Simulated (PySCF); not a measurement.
# At: ionisation energy

At [Xe] 4f14 5d10 6s2 6p5 (2P) → At⁺ [Xe] 4f14 5d10 6s2 6p4 (3P), as a difference of total energies. Computed with PySCF 2.14 in def2-TZVPPD with the def2 core potential (60 electrons), with a scalar-relativistic core potential. Correlated levels: valence: 5s2 5p6 5d10 frozen; valence and next inner shell: nothing frozen outside the core potential. The calculations carry no spin-orbit coupling.

| method | ionisation energy (eV) | difference from reference (eV) |
| --- | --- | --- |
| UHF | 8.975 | -0.343 |
| LDA | 10.258 | +0.940 |
| PBE | 9.949 | +0.631 |
| PBE0 | 9.961 | +0.643 |
| r2SCAN | 9.920 | +0.602 |
| B3LYP | 10.080 | +0.762 |
| wB97X-V | 10.038 | +0.720 |
| CAM-B3LYP | 10.082 | +0.764 |
| r2SCAN0 | 9.948 | +0.630 |
| MP2 (valence) | 9.656 | +0.338 |
| SCS-MP2 (valence) | 9.659 | +0.341 |
| MP2 (valence and next inner shell) | 9.800 | +0.482 |
| SCS-MP2 (valence and next inner shell) | 9.749 | +0.431 |

Reference: 9.318 eV (measured; NIST Atomic Spectra Database, ionization energies).

Spin-orbit coupling is strong in these open shells (close to jj coupling). The scalar numbers leave it out and a first-order estimate fails, so it can dominate the gap to the real levels.

Errors of the correlated levels include the incompleteness of this basis and the frozen core.
